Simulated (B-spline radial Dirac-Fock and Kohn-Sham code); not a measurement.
## The M3 (3p3/2) level from Pb to Cm

These are calculated numbers from a radial atomic solver; the model is multi-electron Dirac-Fock with separately optimised hole states, Breit and Lamb-shift corrections added in first order. Free neutral atoms, energies in eV. The model has no electron correlation. Relaxation, Breit and QED are contributions to the binding energy. "Screened" places the removed electron in the lowest shell with room, a model of an edge from the Fermi level; tabulated edges (Elam, Ravel and Sieber 2002) are for the standard state, and for monatomic gases they compare with the unscreened value. A dash: no value, or a hole state left out as unreliable.

| Z | element | binding | relaxation | Breit | QED | screened | tabulated edge |
| --- | --- | --- | --- | --- | --- | --- | --- |
| 82 | Pb | 3078.5 | -32.6 | -6.39 | -0.76 | 3071.2 | 3066 |
| 83 | Bi | 3191.1 | -32.6 | -6.68 | -0.81 | 3182.6 | 3177 |
| 84 | Po | 3306.1 | -32.7 | -6.98 | -0.87 | 3296.3 | 3302 |
| 85 | At | 3423.5 | -32.7 | -7.29 | -0.93 | 3412.4 | 3426 |
| 86 | Rn | 3543.2 | -32.8 | -7.60 | -0.99 | 3539.6 | 3538 |
| 87 | Fr | 3670.1 | -33.0 | -7.93 | -1.05 | 3665.8 | 3663 |
| 88 | Ra | 3799.5 | -33.0 | -8.28 | -1.12 | 3796.0 | 3792 |
| 89 | Ac | 3929.8 | -33.3 | -8.64 | -1.19 | 3924.5 | 3909 |
| 90 | Th | 4062.3 | -33.6 | -9.00 | -1.27 | 4056.1 | 4046 |
| 91 | Pa | 4185.5 | -34.9 | -9.41 | -1.37 | 4180.1 | 4174 |
| 92 | U | 4315.9 | -35.5 | -9.81 | -1.46 | 4310.5 | 4303 |
| 93 | Np | 4448.0 | -36.0 | -10.22 | -1.55 | 4442.6 | 4435 |
| 94 | Pu | 4576.4 | -37.2 | -10.66 | -1.66 | 4571.9 | 4563 |
| 95 | Am | 4712.0 | -37.7 | -11.08 | -1.76 | 4707.5 | 4698 |
| 96 | Cm | 4855.5 | -37.6 | -11.50 | -1.87 | 4850.2 | 4838 |

Q: With what power of Z do the binding energy and the Breit term grow over this range?

A: Between the end points the binding energy grows as Z^2.89 and the Breit term as Z^3.72.
